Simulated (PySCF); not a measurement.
Stepwise substitution at one centre (Sn OCH3-C2H5). Gas-phase values, no solvent. One relaxed conformer stands for each flexible species; it need not be the lowest. Strings in code marks are SMILES.

The numbers are results of B3LYP-D3(BJ)/def2-TZVP // PBE0-D4/def2-SVP in PySCF, not measurements. All candidates: neutral, multiplicity 1. B3LYP has the VWN-RPA correlation part, as in Gaussian. Excitations are Tamm–Dancoff values on a coarser integration grid. The basis has no diffuse functions, so Rydberg states are missing or too high.

* **brightest of the four lowest singlets (TDA)**: 4.85 eV
* **LUMO**: -1.97 eV
* **S1 excitation (TDA)**: 4.57 eV

Q: Say which member has these values.
A) `C[CH2][Sn]([O]C)([O]C)[O]C`
B) `C[O][Sn]([O]C)([O]C)[O]C`
C) `C[CH2][Sn]([CH2]C)([O]C)[O]C`

A: B, `C[O][Sn]([O]C)([O]C)[O]C`. The others give `C[CH2][Sn]([O]C)([O]C)[O]C`: 5.83 eV, -1.08 eV, 5.13 eV; `C[CH2][Sn]([CH2]C)([O]C)[O]C`: 6.11 eV, -0.38 eV, 5.61 eV
